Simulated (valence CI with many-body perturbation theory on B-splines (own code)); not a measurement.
Results of a calculation; reference values are marked as such.
# Sensitivity of CI+MBPT for Rf LXXIV

Level of theory: relativistic CI+MBPT: three valence electrons over a frozen Dirac-Fock core [Ar] 3d10, a basis of 6 s, 6 p, 5 d, 3 f, 1 g functions for each j, with the one-electron correlation potential Σ1 (screened to all orders), the two-electron term Σ2, the three-electron term Σ3, Breit, model QED; selected single and double excitations, second order for the rest, scaled by the run's own slope (own B-spline code, finite nucleus).

No measured spectrum was set against this ion. As an estimate, large intervals hold to a few tenths of a per cent, small ones and those within an open d or f shell to about a per cent.

The reference run has the lowest level (4s^2 4p1/2) J=1/2 and an ionisation energy of 6204.75 eV. Its largest variational space holds 2875 state functions.

Levels are named by their leading jj configuration (3d3/2^4 stands for four electrons in 3d with j = 3/2), which in mixed levels can hold well under half, so a name can repeat and another be missing. Letters in brackets count levels of one name in rising energy.

Changed runs:
A. scale of Σ1 1 → 0
B. correlating orbitals by l 3 3 3 2 1 → 4 4 3 0 0; Davidson tolerance 2e-05 → 0.0003
C. Breit term on → off; QED terms on → off
D. correlating orbitals by l 3 3 3 2 1 → 2 2 1 1 0; natural orbitals for correlation on → off (bad on purpose)

Excitation energies of the reference run in cm⁻¹, and shifts in cm⁻¹:

```csv
Level,Reference,A,B,C,D
(4s 4p1/2^2) J=1/2,1501980,+2060,+110,+1339,-206
(4s^2 4p3/2) J=3/2,5042580,-5711,+95,+53399,-447
(4s 4p1/2 4p3/2) J=3/2 [a],6352050,-3633,-382,+55246,-1249
(4s 4p1/2 4p3/2) J=5/2,6469660,-3647,+92,+57710,-820
(4s 4p1/2 4p3/2) J=3/2 [b],6616390,-3586,+405,+56720,-485
(4s 4p1/2 4p3/2) J=1/2,6639930,-3673,+410,+55379,-467
(4s^2 4d3/2) J=3/2,7268360,-2194,+1310,+68682,+266
(4p1/2^2 4p3/2) J=3/2,8109440,-1538,+156,+58090,-1023
(4s^2 4d5/2) J=5/2,8210630,-4179,+1193,+82002,+21
(4s 4p1/2 4d3/2) J=3/2 [a],8463400,-31,+79,+70182,-1160
(4s 4p1/2 4d3/2) J=5/2,8577370,-29,+665,+72579,-670
(4s 4p1/2 4d3/2) J=1/2,8747750,-56,+1320,+69924,-18
Ionisation energy (eV),6204.75,-2.52,-0.05,+13.54,-0.26
```

Cost: 5 timed runs behind this took 18 to 20 s of wall time each (median 20 s), on one thread of Arm Neoverse V2. The hosts were shared, so the times are rough.
